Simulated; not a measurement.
Results of a calculation; reference values are marked as such.
Trend from Ne2+ to Rn2+: ionisation energy by Delta-SCF between NIST ground configurations, and size. Level of theory: scalar-relativistic Kohn-Sham, BLYP, spin-unpolarised, spherical densities, finite nucleus; Fermi nuclear charge, rms radius of each element as measured or else 0.836 A^(1/3) + 0.57 fm (a radial shooting solver on a logarithmic mesh with Libxc functionals).

species      configuration  IE (eV)  NIST (eV)       kind  -e(HOMO) (eV)  r at 0.001 e/bohr^3 (bohr)
Ne2+          [He] 2s2 2p4   67.482     63.423       exp.    54.860 (2p)                        2.39
Ar2+          [Ne] 3s2 3p4   42.438      40.74  semi-emp.    35.273 (3p)                        3.20
Kr2+     [Ar] 3d10 4s2 4p4   36.932      35.84       exp.    30.821 (4p)                        3.49
Xe2+     [Kr] 4d10 5s2 5p4   31.569      31.05  semi-emp.    26.460 (5p)                        3.88
Rn2+              [Hg] 6p4   29.575         29  semi-emp.    24.804 (6p)                        4.03

Reference values: NIST Atomic Spectra Database (exp. = measured, semi-emp. = semi-empirical, theory = theoretical value adopted there). Spin polarisation and multiplet splitting are left out, so open shells lie too high by an amount that depends on their filling. Spin-orbit splitting is averaged out at the scalar-relativistic level.

Beside tabulated values, note that spin-unpolarised runs miss the spin-polarisation part of the exchange energy of open shells, and scalar-relativistic runs lack spin-orbit coupling.

Time and hardware: 10 timed runs behind this took 0.04 to 0.15 s of wall time each (median 0.09 s), on one thread (processor not recorded).
